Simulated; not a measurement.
A geometry optimisation was started from the structure below. TiCl4, start shape: square planar.

```xyz
5

Ti     0.0000     0.0000     0.0000
Cl     2.5740     0.0000     0.0000
Cl     0.0000     2.5740     0.0000
Cl    -2.5740     0.0000     0.0000
Cl     0.0000    -2.5740     0.0000
```
Charge 0, spin multiplicity 1.

### Question
Where does a relaxation with PBE0/def2-TZVP, restricted take it?

### Answer
After 5 energy evaluations the energy has fallen by 64.4 kcal/mol and the intended bonds are there, in a shape that is square planar. The end point (D4h): first-order saddle, 119i cm⁻¹. The lowest imaginary mode moves mainly Cl2, Cl3, Cl4, Cl5. The symmetry of the start probably held the run here.
Displaced along the imaginary mode, the structure relaxes by a further 55.3 kcal/mol and now the bonds are those of the previous point, in a shape that is tetrahedral (now against before: Cl–Ti 2.16 against 2.23 Å; sorted bond angles differing by up to 71°). The end point (Td): minimum.

Final geometry:
```xyz
5

Ti     0.0000     0.0000     0.0000
Cl     1.7666     0.0000     1.2488
Cl     0.0000     1.7666    -1.2488
Cl    -1.7666     0.0000     1.2488
Cl     0.0000    -1.7666    -1.2488
```

Bonds are judged by distance (1.2 times the sum of covalent radii, 1.32 for bridging hydrogen, 1.5 where pieces are held stiffly; atoms across a flat four-ring of two O, N, S or halogen bridges, and doubly bridged s-block atoms, are not joined).
